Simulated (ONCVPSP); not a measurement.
**Scattering properties, ONCV potential for Gd**

* Element: gadolinium
* Generator: ONCVPSP 4.0.1
* Type: optimised norm-conserving Vanderbilt (ONCV)
* Functional: PBE
* Relativity: scalar-relativistic
* Frozen core: [Kr]
* Valence charge: 28
* Reference configuration: 4d10 4f7 5s2 5p6 5d1 (charge +2)
* Partial waves: 5s: rc 1.35 bohr, ncon 4, nbas 9, qcut 4.9 1/bohr, 1 projector; 5p: rc 1.95 bohr, ncon 4, nbas 7, qcut 7.7 1/bohr, 3 projectors, debl 2.4 Ha; 4d+5d: rc 1.05 bohr, ncon 5, nbas 10, qcut 11.8 1/bohr, 2 projectors; 4f: rc 1.05 bohr, ncon 4, nbas 8, qcut 15.7 1/bohr, 2 projectors, debl 1.6 Ha
* Local potential: polynomial inside 0.65 bohr (lpopt 1, dvloc0 2 Ha)
* Core correction: polynomial model core, fcfact 0.6

The phase is arctan(r·R′/R) of the radial function R(r), unwrapped; energies in Ha, scanned from -7 to 5 Ha. A pole is an energy at which the radial function vanishes at the test radius. The pseudo phase is shifted by a multiple of π to meet the all-electron one at the reference energy, and phase errors are pseudo minus all-electron; the curves can meet again beyond the range given. Levels narrower than the energy grid can be missing from the lists of poles. Where the grid stepped over a known ghost or core level, its pole and its step of π were put in at the level’s energy.

**Question.** For each channel, where are the poles, and over which energies does the pseudopotential scatter like the atom?

**Answer.**

```csv
channel,radius (bohr),reference energy (Ha),"poles, all-electron","poles, pseudo",unbroken range about the reference energy with phases within 0.05 rad,phase error 1 Ha above the reference energy (rad)
s,1.37,-2.33,1.37,"0.43, 4.56",below 0.3,-0.006
p,1.98,-1.51,-0.69,"-1.78, -0.69",above -1.8,+0.000
d,1.06,-0.56,-4.91,-4.91,the whole range,+0.000
f,1.06,-0.83,0.78,0.78,the whole range,+0.000
```

Note: ghosts flagged at negative energy: s at -628.3 eV, p at -48.5 eV; no localised positive-energy state flagged. A true bound ghost makes a file unfit for plane-wave use.

Phases in the f channel:

```tsv
E (Ha)	all-electron	pseudo
-6.96	1.209	1.209
-6.64	1.195	1.195
-6.32	1.179	1.179
-6.00	1.161	1.161
-5.68	1.141	1.141
-5.36	1.117	1.117
-5.04	1.090	1.090
-4.72	1.057	1.057
-4.40	1.018	1.018
-4.08	0.970	0.970
-3.76	0.908	0.908
-3.44	0.829	0.829
-3.12	0.723	0.722
-2.80	0.575	0.575
-2.48	0.367	0.367
-2.16	0.081	0.080
-1.84	-0.270	-0.270
-1.52	-0.617	-0.617
-1.20	-0.898	-0.898
-0.88	-1.102	-1.102
-0.56	-1.249	-1.249
-0.24	-1.357	-1.357
0.08	-1.440	-1.440
0.40	-1.506	-1.506
0.72	-1.562	-1.562
1.04	-1.610	-1.610
1.36	-1.654	-1.654
1.68	-1.694	-1.694
2.00	-1.733	-1.733
2.32	-1.772	-1.772
2.64	-1.812	-1.812
2.96	-1.854	-1.854
3.28	-1.899	-1.899
3.60	-1.949	-1.949
3.92	-2.007	-2.007
4.24	-2.075	-2.074
4.56	-2.156	-2.155
4.88	-2.256	-2.254
```

Time and hardware: the ONCVPSP run behind this took 6.5 s of wall time on one thread (processor not recorded).
